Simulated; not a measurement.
Pa XLVII, configuration [Kr] 4d8.75 5d0.25 (fractional occupations, a model configuration). Calculated with a radial shooting solver on a logarithmic mesh with Libxc functionals: scalar-relativistic Kohn-Sham, SCAN, spin-polarised, spherical densities, finite nucleus; open shells are filled with parallel spins first (spin-orbit coupling, left out, can overturn this in heavy ions); meta-GGA in the generalised Kohn-Sham scheme; Fermi nuclear charge, rms radius 5.6995 fm.

Normalised radial functions P(r) = r R(r), r in bohr:

```
   r/bohr * 5d up (the largest magnitude, 1.58, reaches the edge; | marks zero)
 0.001547                             *
 0.001759                             *
 0.001999                             *
 0.002272                             *
 0.002582                             *
 0.002935                             *
 0.003336                             *
 0.003791                             *
 0.004309                             *
 0.004897                             *
 0.005566                             *
 0.006326                             *
  0.00719                             *
 0.008171                             *
 0.009287                             *
  0.01056                             *
  0.01209                             *
  0.01374                             |*
  0.01562                             |*
  0.01775                             |*
  0.02018                             | *
  0.02293                             | *
  0.02607                             |  *
  0.02963                             |   *
  0.03367                             |    *
  0.03827                             |     *
  0.04349                             |      *
  0.04943                             |        *
  0.05618                             |          *
  0.06386                             |           *
  0.07258                             |            *
  0.08249                             |             *
   0.0945                             |            *
   0.1074                             |          *
   0.1221                             |       *
   0.1387                             |  *
   0.1577                           * |
   0.1792                     *       |
   0.2037               *             |
   0.2315            *                |
   0.2631           *                 |
   0.2991               *             |
   0.3399                      *      |
   0.3863                             |  *
   0.4391                             |             *
    0.499                             |                     *
   0.5672                             |                          *
   0.6446                             |                          *
   0.7385                             |                     *
   0.8394                             |              *
    0.954                             |        *
    1.084                             |   *
    1.232                             | *
    1.401                             |*
    1.592                             *
    1.809                             *
```

5d up: eigenvalue -1476.3 eV, 2 radial nodes at r = 0.150, 0.371 bohr, <r> = 0.585 bohr, 90 % of the charge inside 0.822 bohr.

Run time: the run behind this took 0.21 s of wall time on one thread (processor not recorded).
